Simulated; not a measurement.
Reaction (homolysis of the Al–C bond): `[F][Al]([F])[CH]1CC1` → `[F][Al][F]`• + `[CH]1CC1`•

Program: an electronic-structure code. Geometries: PBE0-D4/def2-TZVP. ΔE: electronic, gas phase. CCSD(T)/CBS is the MP2 limit (def2-TZVPP, def2-QZVPP) plus CCSD(T) − MP2 in def2-TZVPP, frozen cores. This one scheme is used for every species. No spin–orbit coupling; open shells (•) take unrestricted orbitals. One conformer a species, not always the lowest.

```
               species  CCSD(T)/def2-TZVPP energy (Eh)
`[F][Al]([F])[CH]1CC1`                      -558.72947
         `[F][Al][F]`•                      -441.59268
           `[CH]1CC1`•                      -116.98871
```

Q: Work out ΔE.

A: ΔE = (-441.59268) + (-116.98871) − (-558.72947) = 0.14808 Eh = +4.03 eV. CCSD(T)/CBS gives +4.10 eV.

Largest T1 diagnostic among the species: 0.015.

In def2-TZVPP, CCSD(T) changes the Hartree–Fock value by +1.13 eV (the triples alone add +0.08 eV) and MP2 changes it by +1.23 eV; breaking electron pairs costs correlation energy, which Hartree–Fock lacks. From PBE to PBE0 (25 % exact exchange), in def2-TZVPP and without D4, ΔE moves by +0.06 eV. The D4 term adds +0.13 eV with B3LYP and +0.07 eV with PBE0; it sums over pairs of atoms, weighted by their polarisabilities, and B3LYP, whose exchange is more repulsive, gets the larger term.

B3LYP here is the variant with VWN-RPA as its local correlation; programs differ in this.

Wall-clock times of runs on species here (3 to 11 atoms): PBE0-D4/def2-TZVPP single point (3 runs), 1.1 to 2.9 s each on 2 to 4 threads; PBE0-D4/def2-TZVP vibrational analysis (2 runs), 5.5 to 59 s each on 2 threads. The processor was Arm Neoverse V2 (where recorded). Some hosts were shared, so the times are rough. The program was a development build.
